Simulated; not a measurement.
Re3+, configuration [Xe] 4f14 5d4 (the NIST ground configuration). All-electron calculation, Dirac Kohn-Sham, PBE, spin-unpolarised, spherical densities, point nucleus; open shells fill j = l - 1/2 first. Program: a radial shooting solver on a logarithmic mesh with Libxc functionals.

Normalised radial functions P(r) = r R(r) (large component), r in bohr:

r	4d5/2	4f7/2
0.001192	0.0000	0.0000
0.001836	0.0001	0.0000
0.002828	0.0002	0.0000
0.004356	0.0008	0.0000
0.006657	0.0028	0.0000
0.01025	0.0090	0.0001
0.01579	0.0283	0.0005
0.02433	0.0824	0.0022
0.03747	0.2155	0.0097
0.05772	0.4779	0.0386
0.08891	0.8137	0.1331
0.1369	0.8565	0.3747
0.2109	0.0810	0.8067
0.3249	-1.1735	1.2398
0.5005	-1.5246	1.2867
0.7648	-0.8122	0.8984
1.178	-0.1795	0.4117
1.815	-0.0131	0.1137
2.795	-0.0002	0.0155
4.305	0.0000	0.0007

4d5/2: eigenvalue -278.69 eV, 1 radial node at r = 0.217 bohr, <r> = 0.505 bohr, 90 % of the charge inside 0.756 bohr. 4f7/2: eigenvalue -70.415 eV, 0 radial nodes, <r> = 0.584 bohr, 90 % of the charge inside 0.961 bohr.

Cost: the run behind this took 0.21 s of wall time on one thread (processor not recorded).
